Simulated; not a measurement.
Problem. Coulomb parameter of the 5f shell of the uranium ion U2+ in the model configuration [Rn] 5f3 7p1, as a second difference U = [E(n + 0.5) + E(n - 0.5) - 2 E(n)] / (0.5)^2 with all orbitals relaxed. "Bare": the charge of the atom changes with n. "Screened": the 7p shell takes up the change at fixed total charge, which measures U(5f,5f) + U(7p,7p) - 2 U(5f,7p). Calculated with a radial shooting solver on a logarithmic mesh with Libxc functionals: scalar-relativistic Kohn-Sham, BLYP, spin-unpolarised, spherical densities, finite nucleus; Fermi nuclear charge, rms radius 5.8571 fm. Estimate both.

Solution. U(bare) = 12.290 eV, U(screened by 7p) = 4.515 eV, against the Slater integral F0(5f,5f) = 17.384 eV with frozen orbitals.

Timing: 5 timed runs behind this took 0.14 to 0.15 s of wall time each (median 0.15 s), on one thread (processor not recorded).
